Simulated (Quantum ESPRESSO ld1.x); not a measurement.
Results of a calculation; reference values are marked as such.
Species: Pa LXXXVIII. Configuration: [He] 2s2 (the NIST ground configuration).

Code: ld1.x of Quantum ESPRESSO 7.5. Model: scalar-relativistic Kohn-Sham, LDA (Slater exchange, VWN5 correlation), spin-polarised, spherical densities, point nucleus.

Energy parts (hartree):
| part | energy |
|---|---|
| total | -11738.620 |
| kinetic | 15460.310 |
| electron-nucleus | -27380.904 |
| Hartree | 263.391 |
| exchange-correlation | -81.417 |

Orbitals (lengths in bohr, moments of r in powers of bohr; r(90%) holds 90 % of the orbital's charge):
[
 {"orbital": "1s", "occ.": "2", "eigenvalue (hartree)": "-4594.96", "r(90%)": "0.0256", "<r^4>": "2.034e-07"},
 {"orbital": "2s", "occ.": "2", "eigenvalue (hartree)": "-1156.14", "r(90%)": "0.0874", "<r^4>": "0.00002421"}
]

The highest occupied level is 2s at -31460 eV. For comparison, the ionisation energy in NIST's Atomic Spectra Database is 31520 eV (theoretical). In exact Kohn-Sham theory the highest level is minus the ionisation energy, but local and semilocal functionals leave it too shallow, through self-interaction and a potential that decays too fast; potentials with the right tail come closer.

Beside tabulated values, note that scalar-relativistic runs lack spin-orbit coupling.

Cost: the run behind this took 0.59 s on one thread (processor not recorded).
